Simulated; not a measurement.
Program: an electronic-structure code. Geometries: PBE0-D4/def2-TZVP. ΔE: electronic, gas phase. CCSD(T)/CBS adds triple-zeta CCSD(T) − MP2 to the extrapolated MP2 energy (def2 sets, frozen cores). Functionals use def2-TZVPP. B3LYP here is the variant with VWN-RPA as its local correlation; programs differ in this. For Ge outer-core shells are correlated without core-valence functions, which leaves a few kJ/mol of doubt a bond. Scalar relativity is left out up to krypton. Each species was taken in one conformer, which may not be the lowest.

Reaction (formal exchange of groups at a Ge–Si bond): `[OH][GeH2][SiH2]S` + `CC(=N)S` → `C[C](=N)[GeH2][OH]` + `S[SiH2]S`

```
             level  ΔE (kJ/mol)  difference from CCSD(T)/CBS
            PBE-D4        -36.8                         17.7
         r2SCAN-D4        -43.4                         11.1
           PBE0-D4        -42.5                         12.0
          B3LYP-D4        -45.2                          9.3
           ωB97X-V        -49.5                          5.0
           ωB97M-V        -52.8                          1.7
            B2PLYP        -50.8                          3.7
               PBE        -37.6                         16.9
            r2SCAN        -43.5                         11.0
              PBE0        -43.1                         11.4
             B3LYP        -46.5                          8.0
     HF/def2-TZVPP        -61.4                         -6.9
    MP2/def2-TZVPP        -57.0                         -2.5
SCS-MP2/def2-TZVPP        -57.4                         -2.9
   CCSD/def2-TZVPP        -56.6                         -2.1
CCSD(T)/def2-TZVPP        -54.5                          0.0
     HF/def2-QZVPP        -61.4                         -6.9
    MP2/def2-QZVPP        -57.0                         -2.5
SCS-MP2/def2-QZVPP        -57.8                         -3.3
      HF/CBS(def2)        -61.5                         -7.0
     MP2/CBS(def2)        -56.9                         -2.4
    CCSD/CBS(def2)        -56.5                         -2.0
       CCSD(T)/CBS        -54.5                            0
```

Largest T1 diagnostic among the species: 0.013.

In def2-TZVPP, CCSD(T) changes the Hartree–Fock value by +6.8 kJ/mol (the triples alone add +2.0 kJ/mol) and MP2 changes it by +4.4 kJ/mol. From PBE to PBE0 (25 % exact exchange), in def2-TZVPP and without D4, ΔE moves by −5.6 kJ/mol.

CCSD(T)/CBS has its own doubt, a few kJ/mol and more with outer-core shells, so smaller differences from it don't rank the levels.

Wall-clock times of runs on species here (7 to 12 atoms): PBE-D4/def2-TZVPP single point (4 runs), 1.2 to 3 s each on 2 to 4 threads; r2SCAN-D4/def2-TZVPP single point (4 runs), 1.9 to 6.5 s each on 2 to 4 threads; B97M-V/def2-TZVPP single point (2 runs), 3.5 to 7 s each on 2 threads; wB97M-V/def2-TZVPP single point (4 runs), 4.2 to 14 s each on 2 to 4 threads; PBE0-D4/def2-TZVP relaxation (4 runs), 8 to 85 s each on 2 to 4 threads; CCSD(T)/def2-TZVPP single point (4 runs), 23 s to 6.6 min each on 2 to 4 threads. They ran on various AMD EPYC and Arm Neoverse processors (where recorded). Some hosts were shared with other jobs. The program was a development build.
